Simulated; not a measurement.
Values are calculated unless marked as measured or tabulated.
Species: Fr12+. Configuration: [Xe] 4f14 5d7. Code: a radial shooting solver on a logarithmic mesh with Libxc functionals. Model: Dirac Kohn-Sham, PBE, spin-unpolarised, spherical densities, finite nucleus; open shells are shared between the two j in proportion to 2j + 1; Fermi nuclear charge, rms radius 5.6951 fm.

Spin-orbit splittings of the eigenvalues, e(l+1/2) - e(l-1/2), with zeta = 2 splitting/(2l+1) and mean radii in bohr:

| shell | occ. | splitting (eV) | zeta (eV) | <r> j=l-1/2 | <r> j=l+1/2 |
|---|---|---|---|---|---|
| 2p | 6 | 2909 | 1939 | 0.05011 | 0.05966 |
| 3p | 6 | 660.3 | 440.2 | 0.1506 | 0.1679 |
| 3d | 10 | 137.7 | 55.06 | 0.1453 | 0.1504 |
| 4p | 6 | 167.4 | 111.6 | 0.3492 | 0.3844 |
| 4d | 10 | 31.21 | 12.48 | 0.3842 | 0.3950 |
| 4f | 14 | 7.696 | 2.199 | 0.3921 | 0.3977 |
| 5p | 6 | 38.20 | 25.47 | 0.7711 | 0.8426 |
| 5d | 7 | 6.000 | 2.400 | 0.9383 | 0.9607 |

Cost: the run behind this took 0.14 s (wall time) on one thread (processor not recorded).
